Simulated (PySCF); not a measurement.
What settings do to a single point of [Re(CH3)6]+

The sound run of [Re(CH3)6]+ (singlet; a saddle point, relaxed within its symmetry) uses PySCF 2.14.0, RKS PBE, Re def2-SVP with ECP60, C def2-SVP, H def2-SVP; non-relativistic Hamiltonian with scalar-relativistic core potentials where named; density fitting; no spin-orbit coupling, grid (50, 194), threshold 1e-8 Eh and 55 cycles, at the relaxed geometry:

```xyz
25

Re    0.0000    0.0000    0.2401
C     1.8109   -0.1174    1.2441
H     2.4868    0.7467    1.0907
H     1.4215   -0.0921    2.2910
H     2.3696   -1.0615    1.0907
C    -0.8038    1.6270    1.2441
H    -1.8900    1.7803    1.0907
H    -0.6310    1.2771    2.2910
H    -0.2655    2.5828    1.0907
C    -1.0071   -1.5096    1.2441
H    -0.5967   -2.5269    1.0907
H    -0.7905   -1.1850    2.2910
H    -2.1040   -1.5214    1.0907
C     1.5091   -0.0978   -1.3348
H     1.1465   -0.0743   -2.3737
H     2.1777    0.7672   -1.1515
H     2.0605   -1.0419   -1.1515
C    -0.6698    1.3558   -1.3348
H    -0.5089    1.0301   -2.3737
H    -1.7533    1.5024   -1.1515
H    -0.1279    2.3054   -1.1515
C    -0.8393   -1.2580   -1.3348
H    -0.6376   -0.9558   -2.3737
H    -0.4244   -2.2696   -1.1515
H    -1.9326   -1.2635   -1.1515
```

There Re1 has a Mulliken charge of 0.00 e and the dipole about the centre of mass is 1.09 D. Each run below changes one thing and starts from free metal ions and neutral atoms unless it says otherwise; with 55 cycles, smearing, a level shift and second-order steps follow where DIIS fails, and their cycles count. Energy shifts count from the sound run.

| change | outcome | cycles | energy shift (eV) | largest force component (eV/Å) | charge on Re1 (e) | dipole about the centre of mass (D) |
| --- | --- | --- | --- | --- | --- | --- |
| start from a density of up to 30 smeared cycles (not counted) | converged | 8 | 0.0000 | 0.02 | 0.00 | 1.09 |
| cycle limit 5 | not converged | 5 | – | – | – | – |
| grid (15, 26) | converged | 12 | 1.14 | 2.26 | -0.17 | 1.32 |

Q: How does the run with this change end: threshold 0.001?

A: outcome converged, cycles 7, energy shift (eV) 0.0001, largest force component (eV/Å) 0.02, charge on Re1 (e) 0.01, dipole about the centre of mass (D) 1.12.

Unsound on purpose, so not properties of the compound: grid (15, 26).

Forces carry noise of the integration grid, about 0.01 to 0.03 eV/Å.

Time and hardware: 6 timed runs behind this (inputs of 25 atoms; 1 unconverged or failed) lasted 5.3 s to 1.9 min of wall time each (median 13 s), on 4 threads of Arm Neoverse V2. The hosts were shared with other jobs, which can slow a run.
